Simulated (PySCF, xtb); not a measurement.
Al(H)2(Me)(MeCN) (C3H8AlN), SMILES CC#N.[CH3][AlH2] (of its parts, which are bonded in the computed structure), neutral, multiplicity 1.

GFN2-xTB run with xtb at its own geometry gives an orbital gap of 1.99 eV and a dipole moment of 7.05 D.

Geometry: B3LYP-D3(BJ)/def2-SVP. The structure was generated by enumeration; whether it is a known compound was not checked.

Question: What does PBE/def2-TZVP (PySCF) give? (An estimate is asked for; the answer gives what the named calculation found.)

Answer: gap 3.80 eV (levels -5.65 and -1.85 eV), dipole 7.89 D.
